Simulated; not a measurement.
Values are calculated unless marked as measured or tabulated.
All-electron atom: In4.5+ in [Kr] 4d(up 4.5, down 4) (fractional occupations, a model configuration).

Code: a radial shooting solver on a logarithmic mesh with Libxc functionals. Model: scalar-relativistic Kohn-Sham, r2SCAN, spin-polarised, spherical densities, finite nucleus; meta-GGA in the generalised Kohn-Sham scheme; Fermi nuclear charge, rms radius 4.6156 fm.

Energy parts (eV):
| part | energy |
|---|---|
| total | -159921.573 |
| kinetic | 166695.583 |
| electron-nucleus | -384058.945 |
| Hartree | 61747.662 |
| exchange-correlation | -4305.874 |

Orbitals (lengths in bohr, moments of r in powers of bohr; <r^-3> diverges for s and p1/2):
1s down: occ. 1; eigenvalue (eV) -27866.10; <r> 0.02972; <r^4> 3.725e-06; <1/r> 51.85
1s up: occ. 1; eigenvalue (eV) -27866.09; <r> 0.02972; <r^4> 3.725e-06; <1/r> 51.85
2s up: occ. 1; eigenvalue (eV) -4238.586; <r> 0.1285; <r^4> 0.0006516; <1/r> 11.83
2s down: occ. 1; eigenvalue (eV) -4238.395; <r> 0.1285; <r^4> 0.0006516; <1/r> 11.83
2p up: occ. 3; eigenvalue (eV) -3807.560; <r> 0.1122; <r^4> 0.0004690; <1/r> 11.38; <r^-3> 4374
2p down: occ. 3; eigenvalue (eV) -3807.418; <r> 0.1122; <r^4> 0.0004689; <1/r> 11.38; <r^-3> 4375
3s up: occ. 1; eigenvalue (eV) -858.6560; <r> 0.3477; <r^4> 0.02924; <1/r> 4.196
3s down: occ. 1; eigenvalue (eV) -858.6134; <r> 0.3477; <r^4> 0.02923; <1/r> 4.196
3p up: occ. 3; eigenvalue (eV) -716.4498; <r> 0.3465; <r^4> 0.03113; <1/r> 3.990; <r^-3> 804.4
3p down: occ. 3; eigenvalue (eV) -716.3857; <r> 0.3465; <r^4> 0.03112; <1/r> 3.990; <r^-3> 804.2
3d up: occ. 5; eigenvalue (eV) -496.2245; <r> 0.3242; <r^4> 0.02894; <1/r> 3.754; <r^-3> 109.9
3d down: occ. 5; eigenvalue (eV) -496.0836; <r> 0.3242; <r^4> 0.02893; <1/r> 3.754; <r^-3> 109.9
4s up: occ. 1; eigenvalue (eV) -181.1069; <r> 0.8436; <r^4> 0.9542; <1/r> 1.636
4s down: occ. 1; eigenvalue (eV) -180.5088; <r> 0.8435; <r^4> 0.9542; <1/r> 1.637
4p up: occ. 3; eigenvalue (eV) -138.1123; <r> 0.9093; <r^4> 1.353; <1/r> 1.491; <r^-3> 141.9
4p down: occ. 3; eigenvalue (eV) -137.5031; <r> 0.9093; <r^4> 1.354; <1/r> 1.491; <r^-3> 142.0
4d up: occ. 4.5; eigenvalue (eV) -74.9026; <r> 1.086; <r^4> 3.199; <1/r> 1.214; <r^-3> 14.01
4d down: occ. 4; eigenvalue (eV) -74.3114; <r> 1.088; <r^4> 3.227; <1/r> 1.213; <r^-3> 14.00

The highest occupied level is 4d down at -74.311 eV. Summed over all electrons, <r^2> = 21.47 bohr^2, which gives a Langevin (diamagnetic) susceptibility term of -17 x 10^-6 cm^3/mol. The spin density at the nucleus is -0.4549 e/bohr^3 (1s -0.0033, 2s -0.4475, 3s 0.3251, 4s -0.3292).

Time and hardware: the run behind this took 0.14 s on one thread (processor not recorded).
